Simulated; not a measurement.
Values are calculated unless marked as measured or tabulated.
Problem. Neutral mendelevium: order these configurations by energy. Level of theory: Dirac Kohn-Sham, relativistic LDA (MacDonald-Vosko exchange, VWN5 correlation), spin-unpolarised, spherical densities, finite nucleus; Fermi nuclear charge, rms radius of each element as measured or else 0.836 A^(1/3) + 0.57 fm (a radial shooting solver on a logarithmic mesh with Libxc functionals). Sub-shells are occupied by j as written (lower j first in brackets). [Rn] 5f(5/2: 6, 7/2: 6) 6d(3/2: 1, 5/2: 0) 7s2; [Rn] 5f(5/2: 6, 7/2: 6) 7s2 7p(1/2: 1, 3/2: 0); [Rn] 5f(5/2: 6, 7/2: 7) 6d(3/2: 1, 5/2: 0) 7s1; [Rn] 5f(5/2: 6, 7/2: 7) 7s1 7p(1/2: 1, 3/2: 0); [Rn] 5f(5/2: 6, 7/2: 7) 7s2; [Rn] 5f14 7s1.

Solution. From the lowest, in eV above it: [Rn] 5f(5/2: 6, 7/2: 7) 7s2 0.000; [Rn] 5f14 7s1 1.514; [Rn] 5f(5/2: 6, 7/2: 7) 7s1 7p(1/2: 1, 3/2: 0) 2.975; [Rn] 5f(5/2: 6, 7/2: 7) 6d(3/2: 1, 5/2: 0) 7s1 3.436; [Rn] 5f(5/2: 6, 7/2: 6) 6d(3/2: 1, 5/2: 0) 7s2 5.469; [Rn] 5f(5/2: 6, 7/2: 6) 7s2 7p(1/2: 1, 3/2: 0) 6.068.

Cost: 6 timed runs behind this needed 0.17 to 3.3 s of wall time each (median 0.18 s), on one thread (processor not recorded).
